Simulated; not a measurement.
All-electron atom: Es XI in [Hg] 5f7 6p2 (the NIST ground configuration).

All-electron calculation, scalar-relativistic Kohn-Sham, r2SCAN, spin-polarised, spherical densities, finite nucleus; open shells are filled with parallel spins first (spin-orbit coupling, left out, can overturn this in heavy ions); meta-GGA in the generalised Kohn-Sham scheme; Fermi nuclear charge, rms radius 5.85 fm (estimated from 0.836 A^(1/3) + 0.57 fm). Program: a radial shooting solver on a logarithmic mesh with Libxc functionals.

Energy parts (Ry):
| part | energy |
|---|---|
| total | -67544.2828 |
| kinetic | 82100.1536 |
| electron-nucleus | -172379.7849 |
| Hartree | 23804.6458 |
| exchange-correlation | -1069.2973 |

Orbitals (lengths in bohr, moments of r in powers of bohr; <r^-3> diverges for s and p1/2; r(max) is where P^2 peaks):
orbital,occ.,eigenvalue (Ry),<r^-3>,<1/r>,r(max)
1s up,1,-10238.40,-,140.8,0.007063
1s down,1,-10238.38,-,140.8,0.007063
2s up,1,-1982.916,-,33.28,0.04295
2s down,1,-1982.913,-,33.28,0.04295
2p up,3,-1603.443,65370,26.56,0.03756
2p down,3,-1603.432,65370,26.56,0.03756
3s up,1,-522.3662,-,12.18,0.1222
3s down,1,-522.2285,-,12.18,0.1222
3p up,3,-418.4910,16360,10.32,0.1268
3p down,3,-418.3434,16360,10.32,0.1268
3d up,5,-338.0857,1684,9.471,0.1042
3d down,5,-337.9704,1685,9.473,0.1042
4s up,1,-148.0324,-,5.334,0.2711
4s down,1,-147.9605,-,5.330,0.2712
4p up,3,-114.0867,4480,4.603,0.2932
4p down,3,-114.0388,4474,4.600,0.2933
4d up,5,-83.30443,427.3,4.150,0.2957
4d down,5,-83.24299,426.8,4.148,0.2959
4f up,7,-52.06161,98.09,3.807,0.2538
4f down,7,-51.93932,98.02,3.807,0.2540
5s up,1,-43.16079,-,2.448,0.5546
5s down,1,-42.77247,-,2.463,0.5528
5p up,3,-32.36057,1136,2.095,0.6188
5p down,3,-31.85930,1155,2.109,0.6166
5d up,5,-21.75804,93.50,1.781,0.6876
5d down,5,-21.16679,95.31,1.795,0.6846
5f up,7,-11.70710,14.29,1.369,0.8083
5f down,0,-11.03589,14.62,1.379,0.8024
6s up,1,-15.22307,-,1.150,1.119
6s down,1,-14.53473,-,1.146,1.117
6p up,2,-11.98793,275.6,0.9749,1.289
6p down,0,-11.33864,268.4,0.9638,1.296

The highest occupied level is 5f up at -159.28 eV. The electron density at the nucleus is 1.255e+07 e/bohr^3 (large components only). For comparison, the ionisation energy in NIST's Atomic Spectra Database is 180 eV (theoretical). In exact Kohn-Sham theory the highest level is minus the ionisation energy, but local and semilocal functionals leave it too shallow, through self-interaction and a potential that decays too fast; potentials with the right tail come closer. The density falls to 0.001 e/bohr^3 at r = 2.57 bohr. The spin density at the nucleus is -178.1 e/bohr^3 (1s -11.3, 2s 1.6, 3s -61.5, 4s 94.4, 5s -216.9, 6s 15.4). Summed over all electrons, <r^2> = 27.98 bohr^2, which gives a Langevin (diamagnetic) susceptibility term of -22.2 x 10^-6 cm^3/mol.

Cost: the calculation behind this took 0.34 s on one thread (processor not recorded).
